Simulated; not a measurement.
Kinetic energies: the exact non-interacting value of the Kohn-Sham orbitals and orbital-free approximations, as 100 (|E| - |E exact|)/|E exact|, negative where the magnitude is too small. Species: Si12+ [He]; Bh [Rn] 5f14 6d5 7s2; Tc2+ [Kr] 4d5; Cu+ [Ar] 3d10. Method: non-relativistic Kohn-Sham, exchange-only PBE, spin-polarised, spherical densities, point nucleus; computed with a radial shooting solver on a logarithmic mesh with Libxc functionals. Every spin shell is full or empty, so the densities are truly spherical. Functionals are evaluated on that one density, not self-consistently.

functional         Si12+       Bh     Tc2+      Cu+
exact (hartree)  187.192  36732.4  4203.51  1638.67
Thomas-Fermi       -8.52    -4.19    -5.53    -6.46
von Weizsacker     0.00   -67.91   -56.28   -50.05
TF + vW           +91.48   +27.90   +38.18   +43.48
TF + vW/5         +11.48    +2.23    +3.21    +3.53
APBEK              +1.95    +0.06    +0.14    -0.06
revAPBEK           +2.84    +0.17    +0.34    +0.19
Perdew 92          +2.62    -0.62    -0.66    -0.90
Thakkar            +2.31    -0.85    -0.51    -0.58
LKT               +62.38   +14.28   +20.37   +23.64
PG1               +55.03   +11.10   +16.05   +18.73
DePristo-Kress     +2.75    -0.19    -0.06    -0.23
Ernzerhof          +6.48    -0.44    -0.37    -0.52

Run times: 4 timed runs behind this took 0.09 to 0.53 s of wall time each, on one thread (processor not recorded).
